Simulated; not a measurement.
The numbers below are computed, except where a source is named.
Ionisation ladder of americium, from Am88+ to Am94+. Each ion is in the ground configuration listed by NIST, and IE = E(next ion) - E(this ion), with E = 0 for the bare nucleus. Level of theory: Dirac Kohn-Sham, exchange-only PBE, spin-unpolarised, spherical densities, finite nucleus; open shells fill j = l - 1/2 first; Fermi nuclear charge, rms radius 5.9048 fm (a radial shooting solver on a logarithmic mesh with Libxc functionals).

species	configuration	E (hartree)	IE, Delta-SCF (eV)	<r> HOMO (bohr)	IE, NIST (eV)	kind	error (eV)
Am88+	[He] 2s2 2p3	-16555.2141	28514	0.0522	28500	theory	+14.2
Am89+	[He] 2s2 2p2	-15507.3349	33844	0.0419	33700	theory	+143.7
Am90+	[He] 2s2 2p1	-14263.6028	34404	0.0417	34300	theory	+104.3
Am91+	[He] 2s2	-12999.2667	35207	0.0519	35100	theory	+106.7
Am92+	[He] 2s1	-11705.4425	35631	0.0517	35549	theory	+82.0
Am93+	[He]	-10396.0136	140600	0.0130	139770	theory	+830.6
Am94+	1s1	-5229.0543	142290	0.0129	142154	theory	+136.3

Reference values: NIST Atomic Spectra Database (exp. = measured, semi-emp. = semi-empirical, theory = theoretical value adopted there). Errors are taken from the NIST values before rounding. The ionisation energy per charge of the ion left behind rises most, in proportion, at Am93+ ([He]), from 383.13 to 1495.7 eV. Spin polarisation and multiplet splitting are left out, so open shells lie too high by an amount that depends on their filling.

Beside tabulated values, note that spin-unpolarised runs miss the spin-polarisation part of the exchange energy of open shells.

Run times: 7 timed runs behind this needed 0.01 to 0.04 s of wall time each (median 0.03 s), on one thread (processor not recorded).
